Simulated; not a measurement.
Basis sets compared for Si₁₆OH₂₈. The state is a singlet with charge 0. Geometry PBE-D4/def2-SVP. The program on 2 threads of AMD EPYC 7R13 on a shared host and a share (18 GiB) of an NVIDIA H100 80GB HBM3; times are rough, and most runs start from earlier orbitals.

```xyz
45

Si   -1.4524    1.1800    3.5954
Si   -3.3179    0.6733   -2.1694
Si    0.1220    1.0835   -3.1917
O    -0.9844    1.7476    0.2313
Si   -1.3024   -2.4719    1.9895
Si   -0.2593   -1.9903   -0.0783
Si    2.0883   -1.8512    0.1341
Si    1.6270   -1.1995    4.0440
Si    2.3109   -1.4322   -3.8071
Si   -2.6683    1.1209    0.0434
Si   -0.6366    2.4982    1.8276
Si   -0.7050   -1.0466    3.7617
Si    0.4548    1.7676   -0.9646
Si   -1.9921    2.0619   -3.5265
Si   -0.0498   -1.2329   -3.6124
Si    2.7700   -0.6600    2.0582
Si    3.2987   -0.9876   -1.7124
H    -0.9364    1.9739    4.7750
H    -2.9552    1.2840    3.5990
H    -4.7871    1.0187   -2.0922
H    -3.1462   -0.7948   -2.4298
H     1.1422    2.0958   -3.7086
H    -2.8051   -2.5108    1.8433
H    -0.8545   -3.8412    2.4435
H    -0.8534   -0.6960   -0.5790
H    -0.6625   -3.0990   -1.0062
H     2.5046   -3.2817    0.3968
H     2.0716   -0.3216    5.1886
H     1.9030   -2.6359    4.4136
H     3.0956   -0.5588   -4.7687
H     2.7297   -2.8549   -4.1185
H    -3.4203    2.2944    0.6201
H    -2.7496    0.0074    1.0505
H    -1.2639    3.8601    1.7437
H     0.8562    2.6155    1.8385
H    -1.3860   -1.5117    5.0304
H     0.7940    3.2324   -0.8141
H     1.4272    1.0102   -0.1074
H    -2.2035    3.4745   -3.0313
H    -2.4837    1.9718   -4.9477
H    -0.2708   -0.8858   -5.1034
H     2.6165    0.8275    1.8502
H     4.2413   -0.9207    2.2767
H     3.3915    0.5050   -1.4693
H     4.7012   -1.5189   -1.5164
```

Single mean-field runs in def2-SVP, def2-TZVP are fitted with def2-universal-jkfit. A triplet lies near this restricted singlet, and broken spin symmetry wasn't tried.

Binding counts from free atoms (Si triplet, O triplet, H doublet) in the same basis, without a counterpoise term.

```tsv
level	functions	energy (Eh)	HOMO (eV)	LUMO (eV)	binding per atom (eV)	wall time
PBE-D4/def2-SVP	442	-4720.0707	-4.38	-3.17	3.15	17 s
PBE0-D4/def2-SVP	442	-4720.5516	-5.22	-2.43	3.14	20 s
```

Problem. Estimate the rows for PBE-D4/def2-TZVP, PBE0-D4/def2-TZVP (with forces).

Solution. 
```
                          level  functions  energy (Eh)  HOMO (eV)  LUMO (eV)  binding per atom (eV)  wall time
               PBE-D4/def2-TZVP        791   -4721.7751      -4.48      -3.32                   3.15       24 s
PBE0-D4/def2-TZVP (with forces)        791   -4722.2384      -5.28      -2.54                   3.14       23 s
```
